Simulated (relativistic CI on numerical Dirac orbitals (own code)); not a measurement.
Inner-shell lines of Lr⁹²⁺

Computed by Dirac-Coulomb-Breit CI, KLI orbitals optimised for each configuration, QED by a radiative potential, valence Slater integrals scaled by 0.9 (own radial code, finite nucleus).

Configuration list (outside the closed core 2s2 2p6): 1s2 3s, 1s 3s 3p, 1s 3s 4p, 1s 3p2, 1s2 3p, 1s 3p 4p. Levels of other configurations are missing.

The table holds the strongest lines. The upper levels have an inner-shell vacancy. Auger decay, open to those above the ionisation limit, is not computed, and radiative decays to configurations outside the model are missing too. Absolute energies can be off by a few tenths of a per cent, and at this charge the scaling can make term splittings too narrow, so close lines can change order. LS names give the leading component, which can be well under half, for lower levels too. Brackets number the levels in order of energy.

```
    λ (Å)                  Upper               Lower   A (s⁻¹)  gA (s⁻¹)
0.0842076   1s 3s 3p 4P°_3/2 [4]   1s2 3s 2S_1/2 [1]  8.79e+15  3.52e+16
0.0842057   1s 3s 3p 4P°_1/2 [5]   1s2 3s 2S_1/2 [1]  5.12e+15  1.02e+16
 0.084205      1s 3p2 4P_1/2 [7]  1s2 3p 2P°_1/2 [2]  1.34e+16  2.68e+16
0.0841838     1s 3p2 4P_3/2 [12]  1s2 3p 2P°_3/2 [3]  8.15e+15  3.26e+16
0.0841835     1s 3p2 2D_5/2 [13]  1s2 3p 2P°_3/2 [3]  8.90e+15  5.34e+16
0.0841796     1s 3p2 2P_1/2 [14]  1s2 3p 2P°_3/2 [3]  8.97e+15  1.79e+16
0.0841553     1s 3p2 2D_3/2 [15]  1s2 3p 2P°_3/2 [3]  9.14e+14  3.66e+15
0.0841539   1s 3s 3p 2P°_1/2 [6]   1s2 3s 2S_1/2 [1]  4.12e+15  8.25e+15
0.0830914     1s 3p2 4P_3/2 [12]  1s2 3p 2P°_1/2 [2]  6.03e+15  2.41e+16
0.0830873     1s 3p2 2P_1/2 [14]  1s2 3p 2P°_1/2 [2]  1.91e+16  3.83e+16
0.0830681   1s 3s 3p 2P°_3/2 [9]   1s2 3s 2S_1/2 [1]  1.64e+16  6.58e+16
0.0830636     1s 3p2 2D_3/2 [15]  1s2 3p 2P°_1/2 [2]  1.31e+16  5.24e+16
0.0830531     1s 3p2 4P_5/2 [16]  1s2 3p 2P°_3/2 [3]  4.86e+15  2.92e+16
0.0830506  1s 3s 3p 2P°_1/2 [10]   1s2 3s 2S_1/2 [1]  1.88e+16  3.77e+16
0.0830401     1s 3p2 2P_3/2 [17]  1s2 3p 2P°_3/2 [3]  2.87e+16  1.15e+17
0.0830309     1s 3p2 2S_1/2 [18]  1s2 3p 2P°_3/2 [3]  1.44e+16  2.88e+16
0.0830292  1s 3s 3p 2P°_3/2 [11]   1s2 3s 2S_1/2 [1]  2.86e+15  1.14e+16
0.0801552   1s 3p 4p 4D_3/2 [22]  1s2 3p 2P°_1/2 [2]  3.23e+15  1.29e+16
 0.080127  1s 3s 4p 4P°_3/2 [19]   1s2 3s 2S_1/2 [1]  3.24e+15  1.29e+16
0.0801265   1s 3p 4p 4D_1/2 [24]  1s2 3p 2P°_1/2 [2]  3.09e+15  6.17e+15
0.0801078   1s 3p 4p 2D_5/2 [33]  1s2 3p 2P°_3/2 [3]  3.25e+15  1.95e+16
0.0801051   1s 3p 4p 4P_3/2 [34]  1s2 3p 2P°_3/2 [3]  2.51e+15  1.00e+16
0.0800989   1s 3p 4p 2P_1/2 [35]  1s2 3p 2P°_3/2 [3]  3.22e+15  6.44e+15
 0.080084  1s 3s 4p 2P°_1/2 [21]   1s2 3s 2S_1/2 [1]  2.15e+15  4.31e+15
0.0797279   1s 3p 4p 2D_3/2 [30]  1s2 3p 2P°_1/2 [2]  4.12e+15  1.65e+16
0.0797264   1s 3p 4p 2P_1/2 [31]  1s2 3p 2P°_1/2 [2]  7.97e+15  1.59e+16
0.0797065   1s 3p 4p 2D_3/2 [32]  1s2 3p 2P°_1/2 [2]  3.86e+15  1.55e+16
0.0797054  1s 3s 4p 2P°_3/2 [26]   1s2 3s 2S_1/2 [1]  4.91e+15  1.96e+16
0.0797027  1s 3s 4p 2P°_1/2 [27]   1s2 3s 2S_1/2 [1]  7.94e+15  1.59e+16
 0.079691   1s 3p 4p 2P_3/2 [38]  1s2 3p 2P°_3/2 [3]  3.10e+15  1.24e+16
0.0796859   1s 3p 4p 2P_1/2 [39]  1s2 3p 2P°_3/2 [3]  6.32e+15  1.26e+16
0.0796852   1s 3p 4p 4P_5/2 [40]  1s2 3p 2P°_3/2 [3]  5.02e+15  3.01e+16
 0.079681   1s 3p 4p 2D_5/2 [41]  1s2 3p 2P°_3/2 [3]  2.90e+15  1.74e+16
0.0796751   1s 3p 4p 2P_3/2 [42]  1s2 3p 2P°_3/2 [3]  4.85e+15  1.94e+16
 0.079667  1s 3s 4p 2P°_3/2 [28]   1s2 3s 2S_1/2 [1]  3.03e+15  1.21e+16
```

Time and hardware: the run behind this needed 0.33 s on one thread (processor not recorded).
